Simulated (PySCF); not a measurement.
**Two-component Hartree-Fock for Pu⁵⁶⁺ (plutonium, charge +56)**

Start: [Kr] 4d2; 4d3/2 filled at m_j = +1/2, +3/2. Calculated with PySCF 2.14 in an even-tempered Gaussian basis (16 s from 9.2 bohr⁻², ratio 2.8; 14 p from 12 bohr⁻², ratio 2.8; 9 d from 12 bohr⁻², ratio 2.8; 3 f from 44 bohr⁻², ratio 3): generalised Hartree-Fock with the X2C-1e Hamiltonian and a Gaussian nucleus; one run each with spin-orbit coupling (SO) switched off, then screened by Boettger's factors.

```json
{"spinor shell": "1s1/2", "electrons": "2", "ε, spin-free (eV)": "-125713.0", "ε, screened SO (eV)": "-125618.0", "weight of nominal j (screened SO)": "1.000", "rms radius, screened SO (bohr)": "0.0148"}
{"spinor shell": "2s1/2", "electrons": "2", "ε, spin-free (eV)": "-26412.8", "ε, screened SO (eV)": "-26380.2", "weight of nominal j (screened SO)": "1.000", "rms radius, screened SO (bohr)": "0.0599"}
{"spinor shell": "2p1/2", "electrons": "2", "ε, spin-free (eV)": "-22393.0", "ε, screened SO (eV)": "-25552.1", "weight of nominal j (screened SO)": "1.000", "rms radius, screened SO (bohr)": "0.0500"}
{"spinor shell": "2p3/2", "electrons": "4", "ε, spin-free (eV)": "-22393.0", "ε, screened SO (eV)": "-21281.3", "weight of nominal j (screened SO)": "1.000", "rms radius, screened SO (bohr)": "0.0598"}
{"spinor shell": "3s1/2", "electrons": "2", "ε, spin-free (eV)": "-9012.3", "ε, screened SO (eV)": "-8999.8", "weight of nominal j (screened SO)": "1.000", "rms radius, screened SO (bohr)": "0.151"}
{"spinor shell": "3p1/2", "electrons": "2", "ε, spin-free (eV)": "-7875.1", "ε, screened SO (eV)": "-8632.6", "weight of nominal j (screened SO)": "1.000", "rms radius, screened SO (bohr)": "0.143"}
{"spinor shell": "3p3/2", "electrons": "4", "ε, spin-free (eV)": "-7875.1", "ε, screened SO (eV)": "-7596.7", "weight of nominal j (screened SO)": "1.000", "rms radius, screened SO (bohr)": "0.162"}
{"spinor shell": "3d3/2", "electrons": "4", "ε, spin-free (eV)": "-6920.3", "ε, screened SO (eV)": "-7042.2", "weight of nominal j (screened SO)": "1.000", "rms radius, screened SO (bohr)": "0.140"}
{"spinor shell": "3d5/2", "electrons": "6", "ε, spin-free (eV)": "-6920.3", "ε, screened SO (eV)": "-6828.3", "weight of nominal j (screened SO)": "1.000", "rms radius, screened SO (bohr)": "0.144"}
{"spinor shell": "4s1/2", "electrons": "2", "ε, spin-free (eV)": "-4180.7", "ε, screened SO (eV)": "-4176.0", "weight of nominal j (screened SO)": "1.000", "rms radius, screened SO (bohr)": "0.317"}
{"spinor shell": "4p1/2", "electrons": "2", "ε, spin-free (eV)": "-3767.6", "ε, screened SO (eV)": "-4022.7", "weight of nominal j (screened SO)": "1.000", "rms radius, screened SO (bohr)": "0.309"}
{"spinor shell": "4p3/2", "electrons": "4", "ε, spin-free (eV)": "-3767.6", "ε, screened SO (eV)": "-3671.9", "weight of nominal j (screened SO)": "1.000", "rms radius, screened SO (bohr)": "0.337"}
{"spinor shell": "4d3/2", "electrons": "2", "ε, spin-free (eV)": "-3413.6", "ε, screened SO (eV)": "-3451.0", "weight of nominal j (screened SO)": "1.000", "rms radius, screened SO (bohr)": "0.320"}
```

```csv
quantity,spin-free,screened SO
E (hartree),-27095.30197,-27197.03111
M_J,2,2
⟨J²⟩,8.001,6.004
⟨L²⟩,12.000,10.218
⟨S²⟩,2.000,1.705
```

Each row is a mean over spinors that exchange with the open shell spreads.

Breit and QED terms are absent; they matter most for the inner s and p1/2 levels.

Densities and radii are taken from the X2C orbitals without a picture-change correction, which distorts them close to the nucleus.

Without spin-orbit coupling the j labels of p, d and f shells carry no meaning; the spin-free column gives the mean over the occupied spinors of each nl shell, and its ⟨J²⟩ belongs to a mixture of degenerate components.

Timing: of two timed runs behind this, the shorter took 9 s of wall time and the longer 23 s, on one thread of Arm Neoverse N1. The hosts were shared, so the times are rough. Work shared with other runs, such as the integrals, isn't counted.
